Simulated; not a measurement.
Relaxation of [C2H7OSi]+ (intended: bonds 6 C–H, 2 C–Si, 1 H–O, 1 O–Si; torsions set: C1-Si2-C3-H8 = 0 deg, C1-Si2-O4-H11 = 180 deg). Method: PBE0/def2-TZVP, restricted.

Input:
```yaml
crystal:
  periodic: [false, false, false]
  atoms:
    - { symbol: C, position_ang: [1.7243, -0.4755, 0.0907] }
    - { symbol: Si, position_ang: [0.0326, 0.2994, -0.0823] }
    - { symbol: C, position_ang: [-1.6673, -0.4615, 0.1175] }
    - { symbol: O, position_ang: [0.1699, 1.836, -0.4091] }
    - { symbol: H, position_ang: [2.1557, -0.2528, 1.068] }
    - { symbol: H, position_ang: [1.6885, -1.5614, -0.0138] }
    - { symbol: H, position_ang: [2.4145, -0.0826, -0.6583] }
    - { symbol: H, position_ang: [-1.6143, -1.5201, 0.3739] }
    - { symbol: H, position_ang: [-2.239, -0.3903, -0.8107] }
    - { symbol: H, position_ang: [-2.2479, 0.0323, 0.8939] }
    - { symbol: H, position_ang: [-0.4172, 2.5766, -0.5697] }
basis:
  gaussian: { orbitals: def2-TZVP }
hamiltonian:
  xc: pbe0
total_charge: 1
magnetization:
  spin_polarized: false
relax:
  f_tol: 0.004
  max_steps: 150
  escape_saddle: false
```

Output:

```
[...]
mean field: 0.74 GiB planned
mean field -12101.01688296 eV, -444.7041680848 hartree, gradient 9.9e-6 eV, S^2 0.000000; 0 other end points of the search recorded, 0 dependent functions left out
the calculation of the forces begins
reference -12101.01691243 eV, -444.7041691678 hartree; 20, 20 occupied and 152, 152 virtual orbitals, 1087 factors
relax step  19: F+E_penalty+E_count = -12101.01688296 eV  Δ(F+E_penalty+E_count) = -3.073e-4 eV  max|allowed force component| = 7.683e-3 eV/Å  Δτ_max = 0.0123 Å  (30 SCF iters, accepted)
these checks for a lower state are left out or cut short: starts, cluster_reference, orbital_swaps, neighbouring_geometries, increment
integrals: 0.08 GiB planned
1087 factors; their error is unknown
mean field: 0.74 GiB planned
mean field -12101.01713009 eV, -444.7041771667 hartree, gradient 9.9e-6 eV, S^2 0.000000; 0 other end points of the search recorded, 0 dependent functions left out
the calculation of the forces begins
reference -12101.01715961 eV, -444.7041782515 hartree; 20, 20 occupied and 152, 152 virtual orbitals, 1087 factors
relax step  20: F+E_penalty+E_count = -12101.01713009 eV  Δ(F+E_penalty+E_count) = -2.471e-4 eV  max|allowed force component| = 3.219e-2 eV/Å  Δτ_max = 0.0374 Å  (29 SCF iters, accepted)
these checks for a lower state are left out or cut short: starts, cluster_reference, orbital_swaps, neighbouring_geometries, increment
integrals: 0.08 GiB planned
1087 factors; their error is unknown
mean field: 0.74 GiB planned
mean field -12101.01724335 eV, -444.7041813290 hartree, gradient 9.9e-6 eV, S^2 0.000000; 0 other end points of the search recorded, 0 dependent functions left out
the calculation of the forces begins
reference -12101.01727292 eV, -444.7041824155 hartree; 20, 20 occupied and 152, 152 virtual orbitals, 1087 factors
relax step  21: F+E_penalty+E_count = -12101.01724335 eV  Δ(F+E_penalty+E_count) = -1.133e-4 eV  max|allowed force component| = 5.186e-2 eV/Å  Δτ_max = 0.0287 Å  (29 SCF iters, accepted)
these checks for a lower state are left out or cut short: starts, cluster_reference, orbital_swaps, neighbouring_geometries, increment
integrals: 0.08 GiB planned
1087 factors; their error is unknown
mean field: 0.74 GiB planned
mean field evaluation 160: about -12101.0172 eV, gradient 3.4e-1 eV
mean field -12101.01737469 eV, -444.7041861558 hartree, gradient 9.9e-6 eV, S^2 0.000000; 0 other end points of the search recorded, 0 dependent functions left out
the calculation of the forces begins
reference -12101.01740428 eV, -444.7041872430 hartree; 20, 20 occupied and 152, 152 virtual orbitals, 1087 factors
relax step  22: F+E_penalty+E_count = -12101.01737469 eV  Δ(F+E_penalty+E_count) = -1.313e-4 eV  max|allowed force component| = 4.149e-2 eV/Å  Δτ_max = 0.0135 Å  (30 SCF iters, accepted)
these checks for a lower state are left out or cut short: starts, cluster_reference, orbital_swaps, neighbouring_geometries, increment
integrals: 0.08 GiB planned
1087 factors; their error is unknown
mean field: 0.74 GiB planned
mean field -12101.01756999 eV, -444.7041933329 hartree, gradient 9.9e-6 eV, S^2 0.000000; 0 other end points of the search recorded, 0 dependent functions left out
the calculation of the forces begins
reference -12101.01759961 eV, -444.7041944215 hartree; 20, 20 occupied and 152, 152 virtual orbitals, 1087 factors
relax step  23: F+E_penalty+E_count = -12101.01756999 eV  Δ(F+E_penalty+E_count) = -1.953e-4 eV  max|allowed force component| = 1.264e-2 eV/Å  Δτ_max = 0.0287 Å  (29 SCF iters, accepted)
these checks for a lower state are left out or cut short: starts, cluster_reference, orbital_swaps, neighbouring_geometries, increment
integrals: 0.08 GiB planned
1087 factors; their error is unknown
mean field: 0.74 GiB planned
mean field -12101.01764491 eV, -444.7041960862 hartree, gradient 9.9e-6 eV, S^2 0.000000; 0 other end points of the search recorded, 0 dependent functions left out
the calculation of the forces begins
reference -12101.01767456 eV, -444.7041971757 hartree; 20, 20 occupied and 152, 152 virtual orbitals, 1087 factors
relax step  24: F+E_penalty+E_count = -12101.01764491 eV  Δ(F+E_penalty+E_count) = -7.492e-5 eV  max|allowed force component| = 1.134e-2 eV/Å  Δτ_max = 0.0279 Å  (29 SCF iters, accepted)
these checks for a lower state are left out or cut short: starts, cluster_reference, orbital_swaps, neighbouring_geometries, increment
integrals: 0.08 GiB planned
1087 factors; their error is unknown
mean field: 0.74 GiB planned
mean field -12101.01761303 eV, -444.7041949144 hartree, gradient 1.0e-5 eV, S^2 0.000000; 0 other end points of the search recorded, 0 dependent functions left out
the calculation of the forces begins
reference -12101.01764268 eV, -444.7041960042 hartree; 20, 20 occupied and 152, 152 virtual orbitals, 1087 factors
relax step  25: F+E_penalty+E_count = -12101.01761303 eV  Δ(F+E_penalty+E_count) = +3.189e-5 eV  max|allowed force component| = 2.776e-2 eV/Å  Δτ_max = 0.0296 Å  (29 SCF iters, rejected (line search))
these checks for a lower state are left out or cut short: starts, cluster_reference, orbital_swaps, neighbouring_geometries, increment
integrals: 0.08 GiB planned
1087 factors; their error is unknown
mean field: 0.74 GiB planned
mean field evaluation 192: about -12101.0177 eV, gradient 9.9e-6 eV
mean field -12101.01767225 eV, -444.7041970909 hartree, gradient 9.9e-6 eV, S^2 0.000000; 0 other end points of the search recorded, 0 dependent functions left out
the calculation of the forces begins
reference -12101.01770191 eV, -444.7041981807 hartree; 20, 20 occupied and 152, 152 virtual orbitals, 1087 factors
relax step  26: F+E_penalty+E_count = -12101.01767225 eV  Δ(F+E_penalty+E_count) = -2.734e-5 eV  max|allowed force component| = 1.383e-2 eV/Å  Δτ_max = 0.0146 Å  (30 SCF iters, accepted)
these checks for a lower state are left out or cut short: starts, cluster_reference, orbital_swaps, neighbouring_geometries, increment
integrals: 0.08 GiB planned
1087 factors; their error is unknown
mean field: 0.74 GiB planned
mean field -12101.01768753 eV, -444.7041976522 hartree, gradient 1.0e-5 eV, S^2 0.000000; 0 other end points of the search recorded, 0 dependent functions left out
the calculation of the forces begins
reference -12101.01771719 eV, -444.7041987423 hartree; 20, 20 occupied and 152, 152 virtual orbitals, 1087 factors
relax step  27: F+E_penalty+E_count = -12101.01768753 eV  Δ(F+E_penalty+E_count) = -1.527e-5 eV  max|allowed force component| = 1.588e-2 eV/Å  Δτ_max = 0.0234 Å  (29 SCF iters, accepted)
these checks for a lower state are left out or cut short: starts, cluster_reference, orbital_swaps, neighbouring_geometries, increment
integrals: 0.08 GiB planned
1087 factors; their error is unknown
mean field: 0.74 GiB planned
mean field -12101.01770475 eV, -444.7041982852 hartree, gradient 1.0e-5 eV, S^2 0.000000; 0 other end points of the search recorded, 0 dependent functions left out
the calculation of the forces begins
reference -12101.01773442 eV, -444.7041993754 hartree; 20, 20 occupied and 152, 152 virtual orbitals, 1087 factors
relax step  28: F+E_penalty+E_count = -12101.01770475 eV  Δ(F+E_penalty+E_count) = -1.722e-5 eV  max|allowed force component| = 2.804e-3 eV/Å  Δτ_max = 0.0019 Å  (31 SCF iters, accepted)
integrals: 0.08 GiB planned
1087 factors; their error is unknown
mean field: 0.74 GiB planned
mean field evaluation 224: about -12101.0177 eV, gradient 2.0e-2 eV
mean field -12101.01770475 eV, -444.7041982852 hartree, gradient 1.0e-5 eV, S^2 0.000000; 1 other end points of the search recorded, 0 dependent functions left out
the calculation of the forces begins
reference -12101.01773442 eV, -444.7041993754 hartree; 20, 20 occupied and 152, 152 virtual orbitals, 1087 factors
Total energy: -12101.01773442 eV, -444.7041993754 hartree
Atom 0 at     1.660909    -0.495154     0.044673 Å, force    -0.001201    -0.001219     0.001247 eV/Å
Atom 1 at     0.061834     0.348089    -0.088347 Å, force     0.000145    -0.000359    -0.002001 eV/Å
Atom 2 at    -1.563252    -0.416947     0.203702 Å, force    -0.001876     0.001052     0.001082 eV/Å
Atom 3 at     0.166585     1.869566    -0.515691 Å, force     0.000752    -0.000639     0.000251 eV/Å
Atom 4 at     1.833767    -0.781276     1.089146 Å, force     0.000251     0.000571    -0.002804 eV/Å
Atom 5 at     1.643691    -1.421041    -0.540392 Å, force     0.000284     0.002470     0.001920 eV/Å
Atom 6 at     2.475038     0.146679    -0.294514 Å, force    -0.000941    -0.001093     0.000088 eV/Å
Atom 7 at    -1.460401    -1.338667     0.781044 Å, force    -0.000618     0.001862    -0.001430 eV/Å
Atom 8 at    -2.017148    -0.669718    -0.763146 Å, force     0.001911    -0.000129     0.002411 eV/Å
Atom 9 at    -2.241178     0.268416     0.719424 Å, force     0.001411    -0.002480    -0.001505 eV/Å
Atom 10 at    -0.560044     2.490152    -0.635799 Å, force    -0.000119    -0.000036     0.000741 eV/Å
Dipole moment:    -0.287395    -0.122442     0.050124 e Å
```

Vibrations at the relaxed geometry, end of the output:

```
Atom 3 at     0.166585     1.869566    -0.515691 Å, force     0.000860    -0.000631     0.000241 eV/Å
Atom 4 at     1.833767    -0.781276     1.089146 Å, force     0.000267     0.000581    -0.002802 eV/Å
Atom 5 at     1.643691    -1.421041    -0.540393 Å, force     0.000256     0.002478     0.001936 eV/Å
Atom 6 at     2.475038     0.146679    -0.294514 Å, force    -0.000956    -0.001094     0.000092 eV/Å
Atom 7 at    -1.460401    -1.338667     0.781044 Å, force    -0.000600     0.001845    -0.001452 eV/Å
Atom 8 at    -2.017148    -0.669718    -0.763146 Å, force     0.001921    -0.000133     0.002409 eV/Å
Atom 9 at    -2.241178     0.268416     0.719425 Å, force     0.001427    -0.002467    -0.001501 eV/Å
Atom 10 at    -0.560044     2.490152    -0.635799 Å, force    -0.000128    -0.000043     0.000748 eV/Å
Dipole moment:    -0.287394    -0.122441     0.050123 e Å
Vibrations: 26.77 63.34 211.65 240.72 277.15 494.43 647.55 681.14 691.58 739.66 805.68 836.17 883.28 1078.48 1282.65 1286.14 1408.30 1409.51 1414.64 1420.84 3037.02 3041.13 3112.58 3118.31 3153.10 3164.57 3864.92 cm⁻¹, zero-point energy 2.379957 eV
```

Outcome: the intended bonds are there; minimum. Bonds are judged by distance (1.2 times the sum of covalent radii, 1.32 for bridging hydrogen, 1.5 where pieces are held stiffly; atoms across a flat four-ring of two O, N, S or halogen bridges, and doubly bridged s-block atoms, are not joined).
